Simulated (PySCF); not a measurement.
## What the low excited states add to the polarisability

Species: Mo(OCMe2)(CO)5, C₈H₆MoO₆ (singlet state).
Cartesian coordinates in Å at the PBE0-D3(BJ)/def2-SVP level; atoms count from 1:
```
atom  x, y, z in Å
Mo1    0.567   -0.408   -1.363
O2     0.347   -0.324    0.870
C3    -0.374    0.237    1.685
C4    -0.192   -0.034    3.143
C5    -1.449    1.185    1.258
H6     0.079    0.901    3.661
H7    -1.143   -0.373    3.584
H8     0.590   -0.787    3.300
H9    -2.256    0.607    0.778
H10   -1.057    1.872    0.493
H11   -1.872    1.751    2.097
C12    0.846   -0.583   -3.300
O13    1.006   -0.688   -4.436
C14    2.603   -0.474   -1.102
O15    3.743   -0.511   -1.019
C16   -1.434   -0.347   -1.735
O17   -2.547   -0.311   -2.012
C18    0.671    1.614   -1.589
O19    0.734    2.744   -1.776
C20    0.492   -2.456   -1.238
O21    0.460   -3.599   -1.226
```

Theory: PySCF 2.14.0, density-fitted response routines, TDDFT CAM-B3LYP/def2-SVPD, vertical, gas phase, core orbitals frozen in the response, def2 core potentials past Kr. Spin–orbit coupling is left out.

Excitation energies and transition dipoles (atomic units, axes of the coordinates) of those of the lowest 10 singlets that add 0.02 au or more to the mean polarisability:

```json
{"state": "S1", "ΔE (hartree)": "0.1156", "μx": "0.395", "μy": "-0.320", "μz": "-0.003"}
{"state": "S2", "ΔE (hartree)": "0.1176", "μx": "-0.304", "μy": "-0.381", "μz": "-0.032"}
{"state": "S3", "ΔE (hartree)": "0.1195", "μx": "-0.063", "μy": "0.096", "μz": "0.026"}
{"state": "S5", "ΔE (hartree)": "0.1344", "μx": "-0.016", "μy": "0.019", "μz": "0.071"}
{"state": "S6", "ΔE (hartree)": "0.1375", "μx": "-0.080", "μy": "0.024", "μz": "0.218"}
{"state": "S7", "ΔE (hartree)": "0.1440", "μx": "-0.073", "μy": "0.038", "μz": "0.347"}
{"state": "S8", "ΔE (hartree)": "0.1446", "μx": "0.121", "μy": "-0.081", "μz": "-0.515"}
{"state": "S9", "ΔE (hartree)": "0.1503", "μx": "0.230", "μy": "-0.154", "μz": "-0.759"}
{"state": "S10", "ΔE (hartree)": "0.1516", "μx": "0.132", "μy": "0.079", "μz": "0.100"}
```

What does each state add to αxx, αyy and αzz, and how do the sums compare with the full static tensor?

Each state adds 2 μα² / ΔE.

| state | αxx (au) | αyy (au) | αzz (au) |
| --- | --- | --- | --- |
| S1 | 2.70 | 1.77 | 0.00 |
| S2 | 1.57 | 2.47 | 0.02 |
| S3 | 0.07 | 0.15 | 0.01 |
| S5 | 0.00 | 0.01 | 0.08 |
| S6 | 0.09 | 0.01 | 0.69 |
| S7 | 0.07 | 0.02 | 1.67 |
| S8 | 0.20 | 0.09 | 3.67 |
| S9 | 0.70 | 0.32 | 7.66 |
| S10 | 0.23 | 0.08 | 0.13 |
| all 10 states | 5.6 | 4.9 | 13.9 |
| full response | 172.3 | 169.5 | 167.0 |
| share (%) | 3 | 3 | 8 |

The rest comes from the higher roots of the same response equations.

Give the full tensor and its principal values.

In au, rows and columns x, y, z:
```
x   172.3  -6.5  -6.6
y    -6.5 169.5   5.1
z    -6.6   5.1 167.0
```
Principal values 162.4, 164.3 and 182.1 au; mean 169.6 au (25.13 Å³).

By how much does the contribution of these states grow at 1064 nm?

With ω = 0.0428 hartree each state's term in the mean polarisability goes from f / ΔE² to f / (ΔE² − ω²), f = (2/3) ΔE |μ|²; the sum over all 10 states goes from 8.17 to 9.11 au, a rise of 0.94 au.

Timing: the TDDFT CAM-B3LYP/def2-SVPD run behind this (21 atoms in its input) took 2.2 min (wall time) on 2 threads of Intel Xeon 6975P-C, with a peak memory of 3.7 GiB. The host was shared with other jobs, which can slow a run.
